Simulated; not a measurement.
Results of a calculation; reference values are marked as such.
Neutral curium, configuration [Rn] 5f(up 7, down 0) 6d(up 0.5, down 0.5) 7s2 (fractional occupations, a model configuration). Level of theory: scalar-relativistic Kohn-Sham, PBE, spin-polarised, spherical densities, point nucleus (a radial shooting solver on a logarithmic mesh with Libxc functionals).

Normalised radial functions P(r) = r R(r), r in bohr:

r           7s up
0.001888   0.0348
0.003051   0.0418
0.004931   0.0443
0.008033   0.0354
0.01298    0.0074
0.02098   -0.0377
0.0339    -0.0659
0.05479   -0.0156
0.08855    0.0843
0.1431     0.0226
0.2313    -0.1276
0.3737     0.0785
0.604      0.1140
0.9761    -0.2627
1.59      -0.0035
2.57       0.5245
4.153      0.5089
6.711      0.1791
10.85      0.0196

7s up: eigenvalue -4.718 eV, 6 radial nodes at r = 0.0142, 0.0589, 0.152, 0.331, 0.696, 1.59 bohr, <r> = 3.76 bohr, 90 % of the charge inside 5.54 bohr.

Time and hardware: the calculation behind this took 0.54 s of wall time on one thread (processor not recorded).
